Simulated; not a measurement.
A set of 12 reactions (ligand exchange), with CCSD(T)/CBS values in kJ/mol:

```csv
reaction,ΔE
`COBS` + `BS` → `BSBS` + CH₃OH,70.8
`[OH][Ga]([F])[Cl]` + `O[SiH3]` → `[OH][Ga]([Cl])[O][SiH3]` + H–F,0.5
`[F][GaH][Br]` + `CNC` → `C[N](C)[GaH][Br]` + H–F,24.3
`CO[SiH2]Cl` + H₂S → `S[SiH2]Cl` + CH₃OH,46.0
`CC(C)=N[SiH3]` + `O[SiH3]` → `[SiH3]O[SiH3]` + `CC(C)=N`,-77.5
`O=CB[SiH3]` + `C[O][SnH]([OH])[Cl]` → `C[O][SnH]([Cl])[O][SiH3]` + `BC=O`,-117.1
`N[SiH2][AlH][SiH2]S` + `N[SiH](N)O` → `N[SiH2]N[SiH](N)O` + `[AlH2][SiH2]S`,-66.1
`C[SiH2][TeH]` + `C=N` → `C=N[SiH2][TeH]` + CH₄,-49.2
`CN([SiH3])B[SiH3]` + `[SiH3]SS` → `[SiH3]SS[SiH3]` + `BN(C)[SiH3]`,-81.8
`B/C(O)=C/C` + HI → `BI` + `C/C=C/O`,-36.3
`OB(Cl)Cl` + `N=C=O` → `O=C=NB(Cl)Cl` + H₂O,31.7
`F[Si](F)(F)I` + `N[SiH](O)O` → `O[SiH](O)N[Si](F)(F)F` + HI,-16.9
```

Computed with an electronic-structure code on PBE0-D4/def2-TZVP structures; ΔE is electronic, products minus reactants. CBS: MP2 limit from def2 TZ/QZ plus the TZ coupled-cluster correction, frozen cores. This one scheme is used for every species. Double bonds are as drawn, so ΔE can hold a change between cis and trans. DFT in def2-TZVPP. B3LYP here is the variant with VWN-RPA as its local correlation; programs differ in this. Elements past krypton have def2 core potentials. For Br, Ga, I, Sn, Te outer-core shells are correlated without core-valence functions, which leaves a few kJ/mol of doubt a bond. Scalar relativity is left out up to krypton. One conformer a species, not always the lowest. Close contacts that the SMILES don't draw, and that count in the energies: S···Al 2.50 Å in `N[SiH2][AlH][SiH2]S`.

(1) Give the mean, mean absolute and largest difference (level minus CCSD(T)/CBS, kJ/mol) for: PBE-D4, ωB97M-V, PBE, B3LYP, HF/def2-TZVPP, SCS-MP2/def2-TZVPP, CCSD/def2-TZVPP, CCSD(T)/def2-TZVPP, HF/def2-QZVPP, MP2/def2-QZVPP, SCS-MP2/def2-QZVPP, HF/CBS(def2), MP2/CBS(def2), CCSD/CBS(def2). (Estimate.)

The largest T1 diagnostic in the set is 0.021, for `BC=O` (customary mark 0.02).

CCSD(T)/CBS is a level of theory with its own doubt, and the functionals carry their triple-zeta basis error, so these figures describe this set and don't rank the functionals.

Results:

(1) The program gave:
```csv
level,mean,mean absolute,largest
PBE-D4,8.6,11.3,29.7
ωB97M-V,4.0,4.7,17.3
PBE,10.9,13.1,33.5
B3LYP,6.5,7.3,29.4
HF/def2-TZVPP,-0.5,15.7,43.1
SCS-MP2/def2-TZVPP,-1.5,5.0,-10.8
CCSD/def2-TZVPP,0.9,5.0,-11.3
CCSD(T)/def2-TZVPP,1.1,3.0,-9.5
HF/def2-QZVPP,-0.5,16.5,45.0
MP2/def2-QZVPP,-3.1,4.2,-9.6
SCS-MP2/def2-QZVPP,-2.1,4.7,-11.9
HF/CBS(def2),-0.6,16.6,45.3
MP2/CBS(def2),-3.6,5.4,-11.2
CCSD/CBS(def2),-0.2,2.3,5.0
```

Wall-clock times of runs on species here (2 to 15 atoms): PBE-D4/def2-TZVPP single point (44 runs), 0.2 to 12 s each on 2 to 4 threads, plus one NVIDIA H100 GPU for 4 of the runs; wB97M-V/def2-TZVPP single point (44 runs), 0.55 to 23 s each on 2 to 4 threads, plus one NVIDIA H100 GPU for 4 of the runs; MP2/def2-QZVPP single point (32 runs), 4.3 to 62 s each on 2 to 4 threads, plus one NVIDIA H100 GPU for 6 of the runs; PBE0-D4/def2-TZVP vibrational analysis (34 runs), 0.8 s to 4.8 min each on 2 to 4 threads, plus one NVIDIA H100 GPU for one of the runs. They ran on various AMD EPYC, Arm Neoverse and Intel Xeon processors (where recorded). Some hosts and some GPUs were shared, and the program was a development build.
